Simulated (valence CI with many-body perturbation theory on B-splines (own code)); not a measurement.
**At¹⁴⁺ in brief**

Level of theory: relativistic CI+MBPT: three valence electrons over a frozen Dirac-Fock core [Xe] 4f14, radial functions for each j: 7 s, 7 p, 8 d, 6 f, 4 g, 1 h, with the one-electron correlation potential Σ1, the two-electron term Σ2, the three-electron term Σ3, Breit, model QED; selected CI, second order for the rest (own B-spline code, finite nucleus).

No measured levels were compared; by estimate terms of the open shell hold to 2 to 4 % of their energy, and close levels can change places. The list stops below the first excitations out of the core. Only levels of the ground parity were solved; by the run's estimate the other parity begins above the list, which can be wrong where configurations are misplaced.

Levels are named by their leading jj configuration (3d3/2^4 stands for four electrons in 3d with j = 3/2), which in mixed levels can hold well under half, so a name can repeat and another be missing.

Rates and lifetimes use the calculated energies. Strong lines usually hold to 10 to 20 %, long lifetimes can be off by a factor of two.

Question: What is the ground level?

Answer: (5d3/2^3) J=3/2, composition 60 % 5d3 4F + 30 % 5d3 2D + 7 % 5d3 2P, g = 0.627.

Question: Name the longest-lived excited levels whose lifetime is computed, and their main decay.

Answer: (5d3/2^2 5d5/2) J=9/2 at 47226 cm⁻¹ lives 4.98 s, mostly by M1 to (5d3/2^2 5d5/2) J=7/2.

Question: What is the ionisation energy?

Answer: 287.78 eV; NIST lists 287 ± 3 eV (theoretical).

Question: How well does LS coupling describe the low levels?

Answer: Among the lowest 19 levels the leading LS term, summed over configurations, holds 61 % on average. For single configurations the figures are 61 % in LS and 88 % in jj coupling. Terms mix most in the J = 3/2 level at 89381 cm⁻¹, where the leading one holds 41 %.

The calculation behind this needed 98 s of wall time on one thread of Arm Neoverse N1. The host was shared, so the time is rough.
